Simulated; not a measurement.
C12H42O20Sn12²⁺ (started as a model of: [(RSn)12O14(OH)6]2+, R = Me). Charge 2, multiplicity 1. Geometry PBE-D4/def2-SVP, basis def2-SVP.

```
run  HOMO (eV)  LUMO (eV)
  A     -10.98      -7.44
  B     -11.30      -7.30
  C     -14.44      -4.93
  D     -12.29      -6.69
```

In the def2 sets Sn takes a core potential; there is no spin–orbit coupling. Single mean-field runs in def2-SVP are fitted with def2-universal-jkfit.

Question: The runs used PBE, PBE0, r2SCAN, ωB97M-V. Estimate which is which.

Answer: A PBE (0 % exact exchange); B r2SCAN (0 % exact exchange); C ωB97M-V (range-separated); D PBE0 (25 % exact exchange). Exact exchange lowers occupied and raises empty levels; among semilocal functionals meta-GGAs tend to open the gap a little, and such runs are hard to tell apart. The gap grows from 3.54 eV (PBE) to 9.51 eV (ωB97M-V).

Cost: 4 timed runs behind this (inputs of 86 atoms) needed 6.5 to 26 s of wall time each, on one NVIDIA H100 GPU, with 11 threads of AMD EPYC 7R13. The hosts were shared, and the program was a development build.
